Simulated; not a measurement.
Species: Ra3+. Configuration: [Hg] 6p5 (the NIST ground configuration). Calculated with a radial shooting solver on a logarithmic mesh with Libxc functionals: non-relativistic Kohn-Sham, LDA (Slater exchange, Perdew-Wang correlation), spin-unpolarised, spherical densities, point nucleus; relativity is left out, which matters for an element this heavy.

Radial electron density D(r) = 4 pi r^2 rho(r):

r (bohr),D(r) (e/bohr)
0.001383,9.242
0.00161,12.03
0.001859,15.36
0.002165,19.73
0.0025,24.81
0.00291,31.29
0.003361,38.57
0.003913,47.46
0.004519,56.94
0.005261,67.81
0.006075,78.52
0.007073,89.59
0.008168,99.09
0.009509,107.1
0.01098,112.1
0.01278,114.0
0.01488,112.6
0.01719,109.4
0.02001,106.1
0.02311,105.6
0.0269,110.1
0.03107,120.2
0.03617,135.4
0.04177,150.2
0.04863,160.6
0.05616,161.5
0.06538,153.4
0.07551,142.8
0.0879,137.0
0.1015,141.2
0.1182,151.5
0.1365,155.6
0.1589,144.3
0.1835,122.1
0.2136,102.0
0.2467,98.55
0.2872,107.8
0.3344,112.2
0.3862,99.46
0.4496,72.61
0.5192,48.88
0.6044,35.98
0.698,33.04
0.8126,31.06
0.9385,25.69
1.093,17.88
1.262,11.83
1.469,8.303
1.696,6.689
1.975,5.287
2.281,3.711
2.655,2.077
3.066,0.9540
3.57,0.3204
4.123,0.08578
4.799,0.01525
5.543,0.002074
6.453,0.0001642

D(r) has 4 maxima, at r = 0.0129, 0.0531, 0.133, 0.324 bohr, and minima at 0.0220, 0.0886, 0.237 bohr, inside which lie 1.92, 11.43, 30.82 electrons.

Timing: the run behind this took 0.12 s (wall time) on one thread (processor not recorded).
